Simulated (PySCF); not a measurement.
Job file and geometry (Å, from PBE0-D3(BJ)/def2-SVP) of an NMR shielding run on [ZrF7]3- (SMILES [F][Zr-3]([F])([F])([F])([F])([F])[F]), PySCF 2.14.0, density-fitted response routines, GIAO PBE0/pcSseg-1 Zr:def2-TZVP NMR shielding, core potentials past Kr, else non-relativistic, gas phase; density fitting, a coarse starting grid and PySCF grid level 2 are the driver's defaults:

```
$ OMP_NUM_THREADS=1 python probes_run.py task.json out

{"job": {"kind": "nmr", "xc": "PBE0", "basis": {"default": "pcSseg-1", "Zr": "def2-TZVP"}}, "charge": -3, "multiplicity": 1}
Zr    -0.017684     0.022585     0.004993
F      0.231935    -0.260377     2.055188
F      0.136572    -0.174207    -2.066354
F      2.050654     0.307445     0.141845
F      0.258886     2.011267    -0.602786
F     -1.594519     1.128325     0.853940
F     -1.750345    -1.085301    -0.379378
F      0.684490    -1.949746    -0.007438
```

**Question.** Write the output of this run.

**Answer.** 
```
coarse grid: 45312 points
cycle   1  E = -745.0245056602  dE = -5.538e+00  |g| = 1.504e+00  |ddm| = 4.487e+00
cycle   2  E = -744.8558848042  dE =  1.686e-01  |g| = 1.958e+00  |ddm| = 2.957e+00
cycle   3  E = -745.4291207113  dE = -5.732e-01  |g| = 2.967e-01  |ddm| = 1.817e+00
cycle   4  E = -745.4458821496  dE = -1.676e-02  |g| = 4.565e-02  |ddm| = 2.465e-01
cycle   5  E = -745.4463125589  dE = -4.304e-04  |g| = 1.034e-02  |ddm| = 3.756e-02
cycle   6  E = -745.4463221617  dE = -9.603e-06  |g| = 6.521e-03  |ddm| = 8.055e-03
cycle   7  E = -745.4463285338  dE = -6.372e-06  |g| = 3.731e-04  |ddm| = 3.601e-03
final grid: 95632 points
cycle   8  E = -745.4462037460  dE = -1.017e-06  |g| = 4.826e-04  |ddm| = 1.931e-03
cycle   9  E = -745.4462037071  dE =  3.885e-08  |g| = 7.143e-04  |ddm| = 6.815e-04
cycle  10  E = -745.4462037833  dE = -7.619e-08  |g| = 6.904e-05  |ddm| = 3.968e-04
cycle  11  E = -745.4462037840  dE = -7.274e-10  |g| = 1.785e-05  |ddm| = 6.284e-05
converged SCF energy = -745.4462037840

GIAO shielding tensors (ppm)
atom      isotropic    diamagn.    paramagn.     s11        s22        s33       span
  0 Zr         nan         nan         nan        nan        nan        nan        nan
  1 F      162.046     481.482    -319.435      1.959     88.049    396.131    394.171
  2 F      167.001     481.479    -314.477     22.322     79.133    399.548    377.226
  3 F      162.358     481.617    -319.259     13.990     77.853    395.232    381.242
  4 F      149.417     481.779    -332.362    -12.739     73.686    387.305    400.044
  5 F      145.914     481.917    -336.002     -2.234     52.300    387.677    389.911
  6 F      155.545     481.620    -326.075     -8.096     84.261    390.469    398.565
  7 F      164.000     481.737    -317.738     30.601     64.779    396.620    366.019
```

**Question.** Turn these shieldings into chemical shifts. δ = σ(ref) − σ, references computed at the same level: $^{19}$F (σref 177.25) vs CFCl3.

**Answer.** Averaging equivalent atoms: F 1/2/3/4/5/6/7: 19.2 ppm. No reference was computed at this level for Zr. Unscaled 19F shifts against computed CFCl3 carry errors that often reach 10 to 50 ppm.

Zr is described by an effective core potential, so it has no shielding of its own here; spin–orbit effects on the atoms bonded to it, which can be large, are absent, and the values of these neighbours are rough. The averaged F atoms aren't alike in the static structure (σ from 146 to 167 ppm); the average presumes fast exchange among these sites.

Size and cost of the density-fitted run: 159 basis functions, 32 s wall time on 1 thread of an x86-64 server CPU, shared host.
